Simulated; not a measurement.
H4Al2Br2, singlet, at a GFN2-xTB geometry (such geometries of metal compounds can be far from the true shape), atoms displaced at random by about 0.08 Å a coordinate; R2SCAN/STO-3G, gradient.

Input for the program:
Input:
```yaml
crystal:
  periodic: [false, false, false]
  atoms:
    - {symbol: Al, position_ang: [1.51564137, 0.02395549, -0.09059399]}
    - {symbol: Al, position_ang: [-1.59956013, -0.03493011, -0.13868732]}
    - {symbol: Br, position_ang: [-0.01336073, 1.85083712, -0.02446835]}
    - {symbol: H, position_ang: [2.38072660, -0.03184692, 1.37263966]}
    - {symbol: H, position_ang: [2.27846368, 0.01950506, -1.42496587]}
    - {symbol: Br, position_ang: [-0.10588664, -1.80975945, 0.00033307]}
    - {symbol: H, position_ang: [-2.29930306, 0.02705751, 1.30328056]}
    - {symbol: H, position_ang: [-2.25187576, 0.01765733, -1.46011619]}
basis:
  gaussian:
    orbitals: STO-3G
hamiltonian:
  xc: r2scan
output: {forces: true}
```

Output, abridged:

```
Functional definition: r2SCAN
605 factors; integrals over basis functions are off by at most 7.6e-5 eV
mean field evaluation 1: about -151664.8418 eV, gradient 3.2e1 eV
mean field evaluation 2: about -151665.6697 eV, gradient 2.8e1 eV
mean field evaluation 4: about -151668.5565 eV, gradient 3.4e-1 eV
mean field evaluation 8: about -151668.5231 eV, gradient 5.5e-3 eV
mean field -151668.52308180 eV, -5573.7154186387 hartree, gradient 6.0e-5 eV, S^2 0.000000; 0 other end points of the search recorded, 0 dependent functions left out
the calculation of the forces begins
reference -151668.52308819 eV, -5573.7154188737 hartree; 50, 50 occupied and 8, 8 virtual orbitals, 605 factors
Total energy: -151668.52308819 eV, -5573.7154188737 hartree
Atom 0 at     1.515641     0.023955    -0.090594 Å, force     2.395069    -0.239651     2.309655 eV/Å
Atom 1 at    -1.599560    -0.034930    -0.138687 Å, force    -1.109586     1.014986     2.646251 eV/Å
Atom 2 at    -0.013361     1.850837    -0.024468 Å, force    -0.230174    -1.463436    -0.210094 eV/Å
Atom 3 at     2.380727    -0.031847     1.372640 Å, force    -1.823411     0.102109    -2.699594 eV/Å
Atom 4 at     2.278464     0.019505    -1.424966 Å, force    -0.736848    -0.073834     0.585978 eV/Å
Atom 5 at    -0.105887    -1.809759     0.000333 Å, force     0.828587     0.749377    -0.264477 eV/Å
Atom 6 at    -2.299303     0.027058     1.303281 Å, force     0.769490    -0.073362    -1.902435 eV/Å
Atom 7 at    -2.251876     0.017657    -1.460116 Å, force    -0.093126    -0.016189    -0.465283 eV/Å
Dipole moment:    -0.082379    -0.056086    -0.144068 e Å
```
